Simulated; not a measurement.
`C=[C]([GaH2])[GaH][F]` + HI → `[GaH2][I]` + `C=[CH][GaH][F]`  (ligand exchange at a Ga–C bond)

Program: an electronic-structure code. Geometries: PBE0-D4/def2-TZVP. ΔE: electronic, gas phase. CCSD(T)/CBS adds triple-zeta CCSD(T) − MP2 to the extrapolated MP2 energy (def2 sets, frozen cores). Functionals use def2-TZVPP. HSE06 is defined as in plane-wave codes. def2 core potentials past Kr. For Ga, I outer-core shells are correlated without core-valence functions, which leaves a few kJ/mol of doubt a bond. Scalar relativity is left out up to krypton. One conformer a species, not always the lowest.

(1) Is it downhill or uphill in electronic energy at CCSD(T)/CBS, and by how much? (Estimate.)

(2) What do these levels give: B97M-V, HSE06-D4, PBE-QIDH, RPA@PBE/def2-TZVPP, MP2/def2-TZVPP, SCS-MP2/def2-TZVPP? (Best estimate.)

(3) What do rigid-rotor, harmonic-oscillator terms from PBE0-D4/def2-TZVP frequencies (298.15 K, 1 bar) make of the CCSD(T)/CBS value? (Best estimate.)

Largest T1 diagnostic among the species: 0.014.

Results:

(1) Computed: Downhill: ΔE = -32.8 kcal/mol.

(2) The calculation gave: B97M-V -33.3, HSE06-D4 -34.4, PBE-QIDH -34.8, RPA@PBE/def2-TZVPP -30.2, MP2/def2-TZVPP -32.9, SCS-MP2/def2-TZVPP -33.0 kcal/mol.

(3) Computed: ΔZPE = +3.2 kcal/mol, ΔH = -30.3 kcal/mol, ΔS = 12 J/(mol·K), ΔG = -31.2 kcal/mol. Modes under 50 cm⁻¹ make the entropy rough.

Leaving LDA and LC-ωPBE aside and taking each functional with its dispersion term where it has one, the values, not all of them listed here, spread over 3.2 kcal/mol, from r2SCAN0-D4 to revPBE-D4. LDA lies +2.2 kcal/mol from PBE without D4. From PBE to PBE0 (25 % exact exchange), in def2-TZVPP and without D4, ΔE moves by −1.2 kcal/mol.

Wall times of runs on species here (2 to 10 atoms): revPBE-D4/def2-TZVPP single point (4 runs), 0.3 to 3.3 s each on 2 to 4 threads; HSE06-D4/def2-TZVPP single point, 1.6 s on 2 threads; B97M-V/def2-TZVPP single point (4 runs), 0.9 to 16 s each on 2 to 4 threads; PBE0-D4/def2-TZVP vibrational analysis (4 runs), 3.6 to 62 s each on 2 to 4 threads, plus one NVIDIA H100 GPU for one of the runs. The processor was AMD EPYC 7R13 (where recorded). Some hosts and some GPUs were shared with other jobs. The program was a development build.
